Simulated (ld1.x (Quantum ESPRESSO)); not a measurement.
## PBE TM dataset for phosphorus (P), scalar-relativistic all-electron reference.

Input for ld1.x (Quantum ESPRESSO) 7.5:

```
&input
   title='P', zed=15., rel=1, dft='PBE', iswitch=3,
   config='[Ne] 3s2 3p3',
   nld=2, rlderiv=0.85, eminld=-15.0, emaxld=5.0, deld=0.04
 /
 &inputp
   pseudotype=2, tm=.true., lloc=-1, rcloc=0.50,
   nlcc=.true., new_core_ps=.true.,
   file_pseudopw='P.UPF', file_wfcaegen='ae.wfc', file_wfcncgen='nc.wfc', file_beta='beta', file_chi='chi'
 /
2
2S  1  0   2.00   0.00  0.75  0.75  0.0
2P  2  1   6.00   0.00  0.45  0.45  0.0
 &test
   configts(1)='2s2 2p6 3s2 3p3'
 /
```

Command:

```bash
ld1.x < P.in > P.out
```

The program printed (shortened: banner, matrices, multipoles, cross overlaps and the repeated all-electron block are left out):

```
Program LD1 v.7.5
     --------------------------- All-electron run ----------------------------

     P
     scalar relativistic calculation

     atomic number is 15.00
     dft =PBE   lsd =0 sic =0 latt =0  beta=0.20 tr2=1.0E-14
     Exchange-correlation= PBE
                           (   1   4   3   4   0   0   0)
     mesh =1147 r(mesh) = 101.18493 a.u. xmin = -7.00 dx = 0.01250
     1 Ry =  13.60569312 eV, c = 137.03599908

     n l     nl                  e(Ry)          e(Ha)          e(eV)
     1 0     1S 1( 2.00)      -153.1838       -76.5919     -2084.1715
     2 0     2S 1( 2.00)       -12.7881        -6.3941      -173.9915
     2 1     2P 1( 6.00)        -9.1501        -4.5751      -124.4937
     3 0     3S 1( 2.00)        -1.0267        -0.5134       -13.9693
     3 1     3P 1( 3.00)        -0.4047        -0.2024        -5.5068

     final scf error:  4.6E-15 reached in  24 iterations

     Etot =    -683.805637 Ry,    -341.902819 Ha,   -9303.649657 eV

     Ekin =     685.944791 Ry,     342.972395 Ha,    9332.754319 eV
     Encl =   -1630.856241 Ry,    -815.428120 Ha,  -22188.929540 eV
     Eh   =     307.091979 Ry,     153.545990 Ha,    4178.199232 eV
     Exc  =     -45.986166 Ry,     -22.993083 Ha,    -625.673668 eV

     normalization and overlap integrals

     s(1S/1S) =  1.000000  <r> =   0.1036  <r2> =    0.0144  r(max) =   0.0675
     s(2S/2S) =  1.000000  <r> =   0.5197  <r2> =    0.3221  r(max) =   0.4187
     s(2P/2P) =  1.000000  <r> =   0.4853  <r2> =    0.2957  r(max) =   0.3559
     s(3S/3S) =  1.000000  <r> =   1.8959  <r2> =    4.1855  r(max) =   1.5753
     s(3P/3P) =  1.000000  <r> =   2.3728  <r2> =    6.7870  r(max) =   1.8302

     ------------------------ End of All-electron run ------------------------

     --------------------- Generating NC pseudopotential ---------------------

      Generating local potential from pseudized AE potential:
      Matching radius rcloc =   0.5000

      Local pseudo, rcloc= 0.505 Estimated cut-off energy=    92.67 Ry

      Computing core charge for nlcc:

       r > 0.14 : true rho core
      Core charge pseudized with two Bessel functions
      Integrated core pseudo-charge :   6.63

      Wfc   2S  rcut= 0.753  Using Troullier-Martins method

      Wfc   2P  rcut= 0.446  Using Troullier-Martins method

     ------------------- End of pseudopotential generation -------------------

     Computing logarithmic derivative in   0.84850
     Computing logarithmic derivative in   0.84850
     Computing the partial wave expansion
     R is outside the sphere for l=    0 j= 0.00
     R is outside the sphere for l=    1 j= 0.00

     ---------------------- Testing the pseudopotential ----------------------

     P
     scalar relativistic calculation

     atomic number is 15.00   valence charge is 13.00
     dft =PBE   lsd =0 sic =0 latt =0  beta=0.20 tr2=1.0E-14
     mesh =1147 r(mesh) = 101.18493 xmin = -7.00 dx = 0.01250

     n l     nl             e AE (Ry)        e PS (Ry)    De AE-PS (Ry)
     1 0     2S   1( 2.00)      -12.78814      -12.78819        0.00005
     2 1     2P   1( 6.00)       -9.15012       -9.15066        0.00054
     2 0     3S   1( 2.00)       -1.02672       -1.04371        0.01698  !
     3 1     3P   1( 3.00)       -0.40475       -0.40338       -0.00137

     eps = 8.4E-15  iter = 15

     Etot =    -683.805637 Ry,    -341.902819 Ha,   -9303.649657 eV
     Etotps =  -267.629428 Ry,    -133.814714 Ha,   -3641.283862 eV

     Ekin =     198.051363 Ry,      99.025681 Ha,    2694.626067 eV
     Encl =    -564.263797 Ry,    -282.131899 Ha,   -7677.200067 eV
     Ehrt =     175.374879 Ry,      87.687440 Ha,    2386.096791 eV
     Ecxc =     -44.273040 Ry,     -22.136520 Ha,    -602.365401 eV
     (Ecc =     -15.122939 Ry,      -7.561469 Ha,    -205.758061 eV)
     Epseu=     -32.518832 Ry,     -16.259416 Ha,    -442.441251 eV

     ---------------------- End of pseudopotential test ----------------------
```

A Bessel basis up to 400 Ry misses an occupied level by 0.08 Ry, so cutoffs and ghosts were not judged. ld1.x takes every shell without a wave as core, so the model core holds the 3p, 3s electrons as well and exchange and correlation see them twice. This cancels in the reference configuration, but the file is broken for other ones, and its errors say nothing about a proper core correction.

Generation and configuration tests took about 2.1 s on one core of a shared server CPU.

Transferability test of the new file with ld1.x, input:

```
&input
   title='P', zed=15., rel=1, dft='PBE', iswitch=2,
   config='[Ne] 3s2 3p3'
 /
 &test
   file_pseudo='P.UPF', nconf=8,
   configts(1)='2s2 2p6 3s2 3p3',
   configts(2)='2s2 2p6 3s2 3p2',
   configts(3)='2s2 2p6 3s2 3p1',
   configts(4)='2s2 2p6 3s2 3p0',
   configts(5)='2s2 2p6 3s2 3p3.3',
   configts(6)='2s1 2p6 3s2 3p3',
   configts(7)='2s2 2p6 3s0 3p5',
   configts(8)='2s2 2p6 3s1 3p3'
 /
```

```bash
ld1.x < P.test.in > P.test.out
```

Pseudopotential blocks of its output, shortened (energy terms left out):

```
     ---------------------- Testing the pseudopotential ----------------------

     n l     nl             e AE (Ry)        e PS (Ry)    De AE-PS (Ry)
     1 0     2S   1( 2.00)      -12.78814      -12.78819        0.00005
     2 1     2P   1( 6.00)       -9.15012       -9.15066        0.00054
     2 0     3S   1( 2.00)       -1.02672       -1.04371        0.01698  !
     3 1     3P   1( 3.00)       -0.40475       -0.40338       -0.00137

     eps = 7.9E-15  iter = 15

     Etot =    -683.805637 Ry,    -341.902819 Ha,   -9303.649656 eV
     Etotps =  -267.629428 Ry,    -133.814714 Ha,   -3641.283862 eV

     ---------------------- End of pseudopotential test ----------------------

          ---------------------- Testing the pseudopotential ----------------------

     n l     nl             e AE (Ry)        e PS (Ry)    De AE-PS (Ry)
     1 0     2S   1( 2.00)      -13.56972      -13.57973        0.01001  !
     2 1     2P   1( 6.00)       -9.93320       -9.94315        0.00996  !
     2 0     3S   1( 2.00)       -1.71157       -1.74716        0.03559  !
     3 1     3P   1( 2.00)       -1.04479       -1.06243        0.01764  !

     eps = 2.0E-16  iter = 12

     Etot =    -683.090526 Ry,    -341.545263 Ha,   -9293.920071 eV
     Etotps =  -266.906659 Ry,    -133.453329 Ha,   -3631.450090 eV
     dEtot_ae =       0.715111 Ry
     dEtot_ps =       0.722769 Ry,   Delta E=      -0.007658 Ry

     ---------------------- End of pseudopotential test ----------------------

          ---------------------- Testing the pseudopotential ----------------------

     n l     nl             e AE (Ry)        e PS (Ry)    De AE-PS (Ry)
     1 0     2S   1( 2.00)      -14.51792      -14.53388        0.01596  !
     2 1     2P   1( 6.00)      -10.88440      -10.89923        0.01484  !
     2 0     3S   1( 2.00)       -2.49572       -2.55754        0.06182  !
     3 1     3P   1( 1.00)       -1.78418       -1.82794        0.04376  !

     eps = 1.4E-16  iter = 12

     Etot =    -681.683248 Ry,    -340.841624 Ha,   -9274.773073 eV
     Etotps =  -265.469301 Ry,    -132.734650 Ha,   -3611.893839 eV
     dEtot_ae =       2.122390 Ry
     dEtot_ps =       2.160127 Ry,   Delta E=      -0.037737 Ry

     ---------------------- End of pseudopotential test ----------------------

          ---------------------- Testing the pseudopotential ----------------------

     n l     nl             e AE (Ry)        e PS (Ry)    De AE-PS (Ry)
     1 0     2S   1( 2.00)      -15.61064      -15.62717        0.01653  !
     2 1     2P   1( 6.00)      -11.98189      -11.99557        0.01369  !
     2 0     3S   1( 2.00)       -3.35247       -3.45273        0.10026  !
     3 1     3P   1( 0.00)       -2.59815       -2.67975        0.08161  !

     eps = 2.8E-17  iter = 12

     Etot =    -679.497469 Ry,    -339.748735 Ha,   -9245.034047 eV
     Etotps =  -263.222047 Ry,    -131.611023 Ha,   -3581.318390 eV
     dEtot_ae =       4.308168 Ry
     dEtot_ps =       4.407381 Ry,   Delta E=      -0.099213 Ry

     ---------------------- End of pseudopotential test ----------------------

          ---------------------- Testing the pseudopotential ----------------------

     n l     nl             e AE (Ry)        e PS (Ry)    De AE-PS (Ry)
     1 0     2S   1( 2.00)      -12.59243      -12.58920       -0.00323
     2 1     2P   1( 6.00)       -8.95421       -8.95154       -0.00266
     2 0     3S   1( 2.00)       -0.84720       -0.86002        0.01282  !
     3 1     3P   1( 3.30)       -0.23793       -0.23220       -0.00574  !

     eps = 5.0E-15  iter = 19

     Etot =    -683.901687 Ry,    -341.950844 Ha,   -9304.956483 eV
     Etotps =  -267.724400 Ry,    -133.862200 Ha,   -3642.576024 eV
     dEtot_ae =      -0.096050 Ry
     dEtot_ps =      -0.094972 Ry,   Delta E=      -0.001078 Ry

     ---------------------- End of pseudopotential test ----------------------

          ---------------------- Testing the pseudopotential ----------------------

     n l     nl             e AE (Ry)        e PS (Ry)    De AE-PS (Ry)
     1 0     2S   1( 1.00)      -14.97309      -15.01730        0.04421  !
     2 1     2P   1( 6.00)      -11.41179      -11.45090        0.03912  !
     2 0     3S   1( 2.00)       -1.94309       -1.97682        0.03373  !
     3 1     3P   1( 3.00)       -1.21730       -1.22215        0.00485

     eps = 4.9E-15  iter = 13

     Etot =    -669.946878 Ry,    -334.973439 Ha,   -9115.091632 eV
     Etotps =  -253.746703 Ry,    -126.873352 Ha,   -3452.399775 eV
     dEtot_ae =      13.858759 Ry
     dEtot_ps =      13.882724 Ry,   Delta E=      -0.023965 Ry

     ---------------------- End of pseudopotential test ----------------------

          ---------------------- Testing the pseudopotential ----------------------

     n l     nl             e AE (Ry)        e PS (Ry)    De AE-PS (Ry)
     1 0     2S   1( 2.00)      -13.00747      -13.01849        0.01101  !
     2 1     2P   1( 6.00)       -9.36763       -9.38214        0.01451  !
     2 0     3S   1( 0.00)       -1.12597       -1.14740        0.02143  !
     3 1     3P   1( 5.00)       -0.48451       -0.48220       -0.00231

     eps = 2.1E-15  iter = 12

     Etot =    -682.541430 Ry,    -341.270715 Ha,   -9286.449244 eV
     Etotps =  -266.322986 Ry,    -133.161493 Ha,   -3623.508814 eV
     dEtot_ae =       1.264207 Ry
     dEtot_ps =       1.306442 Ry,   Delta E=      -0.042235 Ry

     ---------------------- End of pseudopotential test ----------------------

          ---------------------- Testing the pseudopotential ----------------------

     n l     nl             e AE (Ry)        e PS (Ry)    De AE-PS (Ry)
     1 0     2S   1( 2.00)      -13.67887      -13.69633        0.01746  !
     2 1     2P   1( 6.00)      -10.04133      -10.06037        0.01904  !
     2 0     3S   1( 1.00)       -1.76236       -1.80079        0.03843  !
     3 1     3P   1( 3.00)       -1.08858       -1.10613        0.01755  !

     eps = 1.8E-15  iter = 12

     Etot =    -682.420191 Ry,    -341.210095 Ha,   -9284.799698 eV
     Etotps =  -266.216888 Ry,    -133.108444 Ha,   -3622.065278 eV
     dEtot_ae =       1.385446 Ry
     dEtot_ps =       1.412540 Ry,   Delta E=      -0.027093 Ry

     ---------------------- End of pseudopotential test ----------------------
```
